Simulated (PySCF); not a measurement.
# Worked example: oscillator strength and radiative lifetime

Ga2(mu-H)2(H)4 (Ga2H6), SMILES [GaH3].[GaH3] (of the two monomers; the molecule is their bridged dimer), neutral, multiplicity 1.

The structure is a stationary point at r2SCAN-D4/def2-TZVP. The isomer is the one that the SMILES or the coordinates give; other isomers of the formula were not compared.

TDA-PBE/def2-SVPD run with PySCF puts the first singlet state with f over 0.02 at 6.97 eV (vertical), with the transition dipole (0.000, 0.765, 0.000) in atomic units.

Question: Find the oscillator strength, the wavelength and the radiative lifetime that this transition would have in vacuum if emission retraced absorption.

Answer: 
|μ|² = 0.5852 au, so |μ| = 1.94 D. ΔE = 6.97/27.211 = 0.2561 hartree. f = (2/3) ΔE |μ|² = 0.100 (the program prints 0.100).
λ = 1239.84/6.97 = 178 nm; ν = 56217 cm⁻¹.
Einstein's coefficient A = 0.6670 ν² f s⁻¹ (ν in cm⁻¹) = 2.1e8 s⁻¹, so τ = 1/A = 4.7 ns. This state is S5; the lower singlets have f = 0.000, 0.000, 0.000, 0.019. The figure is the radiative limit of this one transition; relaxation, internal conversion, crossing to triplets and a medium change what is measured.
